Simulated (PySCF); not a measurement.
C3, SMILES C(=[C])=[C] (connectivity only; charge and spin as stated), neutral, multiplicity 1. Heavy atoms are numbered as in [C:1]=[C:2]=[C:3].

Geometry: PBE-D3(BJ)/def2-TZVP. The isomer is the one that the SMILES or the coordinates give; other isomers of the formula were not compared.

These are PBE/def2-TZVPD run with PySCF values and carry that method's errors.

Mulliken values depend strongly on the basis, most of all with diffuse functions as here. Atomic charges (e), one atom of each kind:

```tsv
atom	meta-Löwdin	IAO	Mulliken
C1	[?]	0.06	-0.25
C2	[?]	-0.13	0.49
```

Complete the blanks. (An estimate is asked for; the answer gives what the named calculation found.)


- C1, meta-Löwdin: 0.06
- C2, meta-Löwdin: -0.11
